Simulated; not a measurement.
Results of a calculation; reference values are marked as such.
All-electron atom: the bohrium ion Bh15+ in [Rn] 5f6.

Level of theory: Dirac Kohn-Sham, PBE, spin-unpolarised, spherical densities, finite nucleus; open shells fill j = l - 1/2 first; Fermi nuclear charge, rms radius 5.97 fm (estimated from 0.836 A^(1/3) + 0.57 fm) (a radial shooting solver on a logarithmic mesh with Libxc functionals).

Energy parts (eV):
total: -1135212.69
kinetic: 1545670.34
electron-nucleus: -3045269.07
Hartree: 381442.36
exchange-correlation: -17056.32

Orbitals (lengths in bohr, moments of r in powers of bohr):
orbital  occ.  eigenvalue (eV)       <r^4>   <1/r>  small-component weight
1s1/2       2        -169566.1   8.338e-08   166.1                1.83e-01
2s1/2       2        -33956.96  0.00001033   43.78                4.47e-02
2p1/2       2        -33015.62   5.530e-06   44.11                4.52e-02
2p3/2       4        -24626.72  0.00001446   27.22                3.52e-02
3s1/2       2        -9214.762   0.0003693   15.53                1.56e-02
3p1/2       2        -8762.419   0.0003014   15.52                1.57e-02
3p3/2       4        -6755.334   0.0006029   11.02                1.27e-02
3d3/2       4        -6046.419   0.0003667   10.92                1.26e-02
3d5/2       6        -5684.227   0.0004398   10.19                1.20e-02
4s1/2       2        -2788.474    0.006995   6.645                6.02e-03
4p1/2       2        -2571.275    0.006814   6.556                5.93e-03
4p3/2       4        -2008.736     0.01242   5.022                4.80e-03
4d3/2       4        -1669.161     0.01197   4.854                4.58e-03
4d5/2       6        -1573.910     0.01390   4.593                4.33e-03
4f5/2       6        -1127.939     0.01181   4.374                3.99e-03
4f7/2       8        -1100.386     0.01266   4.277                3.89e-03
5s1/2       2        -917.6658      0.1022   3.079                2.24e-03
5p1/2       2        -822.7625      0.1127   2.978                2.14e-03
5p3/2       4        -663.2237      0.1985   2.398                1.72e-03
5d3/2       4        -522.6666      0.2591   2.212                1.51e-03
5d5/2       6        -498.3685      0.2981   2.111                1.42e-03
6s1/2       2        -366.9914       1.338   1.491                7.87e-04
5f5/2       6        -331.1244      0.5253   1.804                1.08e-03
6p1/2       2        -329.8331       1.624   1.412                7.24e-04
5f7/2       0        -325.6844      0.5585   1.770                1.05e-03
6p3/2       4        -285.2106       2.679   1.190                5.90e-04
6d3/2       0        -232.6350       4.125   1.061                4.92e-04
6d5/2       0        -226.1175       4.607   1.027                4.71e-04
7s1/2       0        -195.6952       11.87  0.8346                3.43e-04

The highest occupied level is 6p3/2 at -285.21 eV. The configuration is held as typed, so some empty levels lie below it. Summed over all electrons, <r^2> = 23.46 bohr^2, which gives a Langevin (diamagnetic) susceptibility term of -18.6 x 10^-6 cm^3/mol. The density falls to 0.001 e/bohr^3 at r = 2.26 bohr.

The calculation behind this took 0.15 s of wall time on one thread (processor not recorded).
